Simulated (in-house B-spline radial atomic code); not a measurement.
Ionisation energies along the 21-electron series, configuration 1s2 2s2 2p6 3s2 3p6 3d3/2(3), as differences of self-consistent energies. Dirac energy differences include first-order Breit, QED and recoil terms. NIST's values go from ground level to ground level; the uncertainty of those that are theory runs from under 0.1 % in few-electron ions to several per cent in heavy many-electron ones. Computed with a B-spline radial code for spherical atoms: Dirac-Hartree-Fock, jj configuration that fills j = l - 1/2 first, finite nuclei.

For ions that NIST doesn't list, the configuration is carried over from the isoelectronic series.

A number in brackets counts the electrons of a j subshell.

```tsv
ion	configuration after	ionisation energy (eV)	IE/(q+1)² (eV)	-ε less Coulomb ΔSCF (eV)	Breit and QED recoil part (eV)	tabulated value (eV)	computed minus tabulated (eV)
Bh86+	[Ar] 3d3/2(2)	12836.3	1.6959	2.4318	-18.215	12830	6
Hs87+	[Ar] 3d3/2(2)	13132.2	1.6958	2.4367	-18.856	13130	2
Mt88+	[Ar] 3d3/2(2)	?	?	?	?	?	?
Ds89+	[Ar] 3d3/2(2)	13735.3	1.6957	2.4466	-20.186	13700	35
Rg90+	[Ar] 3d3/2(2)	14042.4	1.6957	2.4515	-20.873	-	-
Cn91+	[Ar] 3d3/2(2)	14353.4	1.6958	2.4564	-21.576	-	-
Fl93+	[Ar] 3d3/2(2)	?	?	?	?	-	-
Mc94+	[Ar] 3d3/2(2)	15308.8	1.6963	2.4708	-23.775	-	-
Lv95+	[Ar] 3d3/2(2)	?	?	?	?	-	-
Ts96+	[Ar] 3d3/2(2)	15964.8	1.6968	2.4803	-25.315	-	-
Og97+	[Ar] 3d3/2(2)	16298.6	1.6971	2.4849	-26.107	-	-
```

Q: Fill in the row of Mt88+.

A: ionisation energy (eV): 13431.9; IE/(q+1)² (eV): 1.6957; -ε less Coulomb ΔSCF (eV): 2.4416; Breit and QED recoil part (eV): -19.513; tabulated value (eV): 13400; computed minus tabulated (eV): 32.

Q: Fill in the row of Fl93+.

A: ionisation energy (eV): 14986.5; IE/(q+1)² (eV): 1.6961; -ε less Coulomb ΔSCF (eV): 2.466; Breit and QED recoil part (eV): -23.028.

Q: Fill in the row of Lv95+.

A: ionisation energy (eV): 15634.9; IE/(q+1)² (eV): 1.6965; -ε less Coulomb ΔSCF (eV): 2.4756; Breit and QED recoil part (eV): -24.538.

Time and hardware: 22 timed runs behind this needed 0.18 to 0.3 s of wall time each (median 0.26 s), on one thread (processor not recorded).
